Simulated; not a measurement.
Results of a calculation; reference values are marked as such.
Numerical settings for neutral seaborgium, [Rn] 5f14 6d4 7s2. Level of theory: Dirac Kohn-Sham, PBE, spin-unpolarised, spherical densities, finite nucleus; open shells fill j = l - 1/2 first; Fermi nuclear charge, rms radius 5.97 fm (estimated from 0.836 A^(1/3) + 0.57 fm) (a radial shooting solver on a logarithmic mesh with Libxc functionals). The defaults (mesh step 0.008 in ln r, mesh end at 40 bohr or more with all orbitals vanishing there, Anderson mixing 0.5 over 9 steps, residual threshold near 1e-9 with the energy settled to 1e-9 hartree or 1e-11 of itself, here a cap of 72 iterations) give E = -40745.697 hartree and 6d3/2 at -3.995 eV in 15 iterations. Run on one thread of a shared host, so times are rough (Arm Neoverse V2): 0.2 s of CPU time, 0.2 s wall, 15 iterations on 2440 mesh points. Changes against that run (0 stands for a change within the tolerance of the run):

\begin{tabular}{lrrrrr}
setting & iterations & converged & E (mhartree) & e(6d3/2) (meV) & CPU (s) \\ \hline
mesh step in ln r 0.02 & 15 & yes & +0.00403 & 0 & 0.09 \\
mesh step in ln r 0.005 & 15 & yes & 0 & 0 & 0.31 \\
mesh step in ln r 0.2 & 4 & no & diverged & - & 0.01 \\
mesh end (bohr) 2 & 14 & level above zero & +2.27e+04 & +8.79e+04 & 0.14 \\
mesh end (bohr) 20 & 15 & yes & 0 & 0 & 0.19 \\
residual threshold 1e-05 & 11 & yes & 0 & +0.099 & 0.17 \\
residual threshold 0.1 & 10 & yes & 0 & -4.25 & 0.16 \\
mixing 0.2 & 19 & yes & 0 & 0 & 0.25 \\
linear mixing, mixing 0.8 & 72 & no & +1.18e+05 & -1.38e+04 & 2.1 \\
linear mixing, mixing 1 & 72 & no & +2.86e+06 & +4.01e+03 & 4.2 \\
mixing history 2 & 23 & yes & 0 & 0 & 0.27 \\
iteration cap 2 & 2 & no & +2.72e+03 & -6.96e+03 & 0.05 \\
\end{tabular}

Settled on a wrong energy, with an occupied level pushed above zero by the early mesh end: mesh end (bohr) 2 (+22.7 hartree). Apart from these: no run marked as converged misses the energy by more than 1 mhartree. A mesh that ends early acts as a hard wall.
